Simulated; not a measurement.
Gas-phase electronic energies from the program, PBE0-D4/def2-TZVP geometries. CCSD(T)/CBS is the MP2 limit (def2-TZVPP, def2-QZVPP) plus CCSD(T) − MP2 in def2-TZVPP, frozen cores. This one scheme is used for every species. Functionals use def2-TZVPP. B3LYP here is the variant with VWN-RPA as its local correlation; programs differ in this. One conformer a species, not always the lowest.

`O[SiH2]SS` + `OC(O)F` → `O[SiH2]OC(O)F` + `SS`  (ligand exchange at the Si–S bond)

```tsv
level	ΔE (kJ/mol)	difference from CCSD(T)/CBS
PBE-D4	-30.4	13.6
r2SCAN-D4	-42.7	1.3
PBE0-D4	-34.0	10.0
B3LYP-D4	-46.4	-2.4
ωB97X-V	-47.5	-3.5
ωB97M-V	-46.3	-2.3
B2PLYP	-49.0	-5.0
PBE	-32.4	11.6
r2SCAN	-42.9	1.1
PBE0	-35.8	8.2
B3LYP	-50.2	-6.2
HF/def2-TZVPP	-62.4	-18.4
MP2/def2-TZVPP	-43.2	0.8
SCS-MP2/def2-TZVPP	-48.8	-4.8
CCSD/def2-TZVPP	-50.3	-6.3
CCSD(T)/def2-TZVPP	-46.9	-2.9
HF/def2-QZVPP	-64.2	-20.2
MP2/def2-QZVPP	-42.2	1.8
SCS-MP2/def2-QZVPP	-47.6	-3.6
HF/CBS(def2)	-64.4	-20.4
MP2/CBS(def2)	-40.4	3.6
CCSD/CBS(def2)	-47.4	-3.4
CCSD(T)/CBS	-44.0	0
```

Largest T1 diagnostic among the species: 0.012.

The D4 term adds +3.8 kJ/mol with B3LYP and +1.8 kJ/mol with PBE0; it sums over pairs of atoms, weighted by their polarisabilities, and B3LYP, whose exchange is more repulsive, gets the larger term. In def2-TZVPP, CCSD(T) changes the Hartree–Fock value by +15.5 kJ/mol (the triples alone add +3.4 kJ/mol) and MP2 changes it by +19.2 kJ/mol.

CCSD(T)/CBS has its own doubt, a few kJ/mol and more with outer-core shells, so smaller differences from it don't rank the levels.

Wall-clock times of runs on species here (4 to 11 atoms): PBE-D4/def2-TZVPP single point (4 runs), 0.65 to 3.3 s each on 2 to 4 threads; wB97X-V/def2-TZVPP single point (4 runs), 1.8 to 9 s each on 2 to 4 threads; CCSD(T)/def2-QZVPP single point, 21 s on 2 threads; PBE0-D4/def2-TZVP vibrational analysis (3 runs), 11 s to 2.2 min each on 2 to 4 threads. They ran on Arm Neoverse V1 or Arm Neoverse V2 (where recorded). Some hosts were shared with other jobs. The program was a development build.
